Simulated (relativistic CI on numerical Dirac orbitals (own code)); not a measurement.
One change at a time: Rn⁶³⁺

Base calculation: Dirac-Coulomb-Breit CI, KLI orbitals optimised for each configuration, QED by a radiative potential, unscaled Slater integrals.

Configurations in the expansion (outside the closed core [Ne]): 3s²3p⁶3d⁵, 3s²3p⁵3d⁶, 3s²3p⁴3d⁷, 3s3p⁶3d⁶, 3p⁶3d⁷, 3s3p⁵3d⁷, 3s²3p⁶3d⁴4s, 3s²3p⁶3d⁴4p, 3s²3p⁴3d⁶4s, 3s²3p⁶3d⁴4d, 3s²3p⁴3d⁶4p, 3s²3p⁵3d⁵4s, 3s²3p⁶3d⁴4f, 3s3p⁵3d⁶4s, 3s²3p⁵3d⁵4p, 3s3p⁵3d⁶4p, 3s²3p⁶3d³4s², 3s3p⁶3d⁵4s, 3s²3p⁶3d³4s4p, 3p⁶3d⁶4p. Levels of other configurations are missing.

Variants: (1) P86 correlation estimate; (2) Breit term removed; (3) only the first 3 configurations. Shifts of the energy above 3s²3p⁶3d⁵ ²D5/2, in eV, for the lowest level and the first level of each name with at least 55 % of one term (blank where a level changes its place among those of its configuration and J or its character, or is not in the variant):

```csv
Level,Base,Δ(1),Δ(2),Δ(3)
3s²3p⁶3d⁵ ²D5/2,0.000,0.000,0.000,0.000
3s²3p⁶3d⁵ ²D3/2,185.824,0.000,+2.209,-0.020
3s²3p⁶3d⁵ ⁴G9/2,285.127,-0.001,+8.239,-0.270
3s²3p⁶3d⁵ ²I13/2,288.233,-0.002,+11.450,-0.558
3s²3p⁶3d⁵ ⁴D1/2,292.433,-0.001,+5.100,-0.002
3s²3p⁶3d⁵ ²G7/2,303.727,-0.001,+8.177,-0.036
3s²3p⁶3d⁵ ⁴F5/2,306.873,0.000,+5.571,-0.177
3s²3p⁶3d⁵ ²P3/2,345.041,0.000,+5.247,+0.199
3s²3p⁵3d⁶ ⁴H°13/2,661.403,+0.404,+12.163,-0.319
3s²3p⁵3d⁶ ⁴I°15/2,671.068,+0.404,+13.860,-0.573
```

At this charge energies of transitions that change n are usually good to better than 1 %, and those within a shell (Δn = 0) to a few per cent.

Ionisation energy from the two ground configurations alone: base 6963.95 eV; P86 correlation estimate 6966.07 eV; Breit term removed 6967.65 eV. The NIST ASD value (theoretical) is 6964 eV.

LS names give the leading component of a level, which can be under half, so a name can repeat, a term be missing and a line seem to break the LS rules.

Timing: 4 timed runs behind this needed 0.2 to 17 s of wall time each, on one thread (processor not recorded).
